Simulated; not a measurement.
Species: O3+. Configuration: [He] 2s2 2p0.75 3p0.25 (fractional occupations, a model configuration).

Method: Dirac Kohn-Sham, PBE, spin-unpolarised, spherical densities, point nucleus; open shells are shared between the two j in proportion to 2j + 1; computed with a radial shooting solver on a logarithmic mesh with Libxc functionals.

Energy parts (Ry):
part                      energy
total                 -141.55058
kinetic                141.54993
electron-nucleus      -311.95525
Hartree                 41.94359
exchange-correlation   -13.08884

Orbitals (lengths in bohr, moments of r in powers of bohr; r(90%) holds 90 % of the orbital's charge):
| orbital | occ. | eigenvalue (Ry) | <1/r> | <r^4> | <r^2> | r(90%) | small-component weight |
|---|---|---|---|---|---|---|---|
| 1s1/2 | 2 | -43.48817 | 7.647 | 0.007453 | 0.05345 | 0.356 | 7.77e-04 |
| 2s1/2 | 2 | -6.05374 | 1.506 | 2.130 | 1.104 | 1.50 | 1.19e-04 |
| 2p1/2 | 0.25 | -5.00319 | 1.423 | 2.045 | 1.006 | 1.48 | 1.08e-04 |
| 2p3/2 | 0.5 | -4.99842 | 1.421 | 2.052 | 1.008 | 1.48 | 1.08e-04 |
| 3s1/2 | 0 | -1.91906 | 0.5350 | 94.32 | 7.966 | 3.86 | 3.34e-05 |
| 3p1/2 | 0.0833333 | -1.65934 | 0.5004 | 117.1 | 8.748 | 4.09 | 3.01e-05 |
| 3p3/2 | 0.166667 | -1.65846 | 0.4999 | 117.3 | 8.757 | 4.09 | 3.00e-05 |
| 3d3/2 | 0 | -1.38963 | 0.4535 | 109.3 | 8.050 | 4.05 | 2.47e-05 |
| 3d5/2 | 0 | -1.38951 | 0.4534 | 109.4 | 8.052 | 4.05 | 2.47e-05 |

The highest occupied level is 3p3/2 at -22.564 eV. The configuration is held as typed, so some empty levels lie below it. The density falls to 0.001 e/bohr^3 at r = 2.92 bohr. Summed over all electrons, <r^2> = 5.259 bohr^2, which gives a Langevin (diamagnetic) susceptibility term of -4.16 x 10^-6 cm^3/mol.

The calculation behind this needed 0.07 s of wall time on one thread (processor not recorded).
